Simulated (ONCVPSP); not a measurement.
**Logarithmic derivatives: Am (Z = 95), ONCV**

ONCVPSP 4.0.1 input, shortened (lines: element, Z, core and valence counts, functional; n l f; lmax; l rc ep ncon nbas qcut; lloc lpopt rc5 dvloc0; l nproj debl; icmod fcfact rcfact), LDA (Perdew-Wang 92), scalar-relativistic:

```
  Am 95.00   14    4  -001012      upf
    1    0    2.00
    2    0    2.00
    2    1    6.00
    3    0    2.00
    3    1    6.00
    3    2   10.00
    4    0    2.00
    4    1    6.00
    4    2   10.00
    4    3   14.00
    5    0    2.00
    5    1    6.00
    5    2   10.00
    5    3    6.00
    6    0    2.00
    6    1    6.00
    6    2    1.00
    7    0    2.00
    2
    0    2.20    0.00    4    8    6.80
    1    2.40    0.00    3    6    6.70
    2    4.00    0.00    5    9    3.90
    4    4    1.95    0.00
    0    3    3.80
    1    2    3.60
    2    2    3.70
    1    0.20    0.00
```

The phase is arctan(r·R′/R) of the radial function R(r), unwrapped; energies in Ha, scanned from -3 to 5 Ha. A pole is an energy at which the radial function vanishes at the test radius. The pseudo phase is shifted by a multiple of π to meet the all-electron one at the reference energy, and phase errors are pseudo minus all-electron; the curves can meet again beyond the range given. Levels narrower than the energy grid can be missing from the lists of poles.

```tsv
channel	radius (bohr)	reference energy (Ha)	poles, all-electron	poles, pseudo	unbroken range about the reference energy with phases within 0.05 rad	phase error 1 Ha above the reference energy (rad)
s	2.23	-0.17	-1.75, 3.88	-1.75, 3.88	the whole range	+0.000
p	2.44	-0.94	-0.57, 4.12	-0.57, 4.10	the whole range	-0.001
d	4.06	-0.08	0.05, 1.41, 3.65	0.05, 1.56, 3.65	below 0.2	+0.105
```

Phases in the s channel:

```tsv
E (Ha)	all-electron	pseudo
-2.98	1.188	1.188
-2.76	1.099	1.099
-2.54	0.894	0.894
-2.32	0.133	0.133
-2.10	-1.129	-1.129
-1.88	-1.483	-1.483
-1.66	-1.615	-1.615
-1.44	-1.692	-1.692
-1.22	-1.750	-1.750
-1.00	-1.803	-1.803
-0.78	-1.857	-1.857
-0.56	-1.921	-1.921
-0.34	-2.003	-2.003
-0.12	-2.118	-2.118
0.10	-2.295	-2.295
0.32	-2.590	-2.590
0.54	-3.055	-3.055
0.76	-3.582	-3.582
0.98	-3.960	-3.960
1.20	-4.186	-4.186
1.42	-4.325	-4.325
1.64	-4.416	-4.416
1.86	-4.480	-4.480
2.08	-4.528	-4.528
2.30	-4.566	-4.566
2.52	-4.596	-4.596
2.74	-4.621	-4.621
2.96	-4.643	-4.643
3.18	-4.662	-4.662
3.40	-4.679	-4.679
3.62	-4.695	-4.695
3.84	-4.709	-4.709
4.06	-4.724	-4.724
4.28	-4.738	-4.738
4.50	-4.752	-4.752
4.72	-4.766	-4.766
4.94	-4.782	-4.782
```

Cost: the ONCVPSP run behind this took 5.9 s of wall time on one thread (processor not recorded).
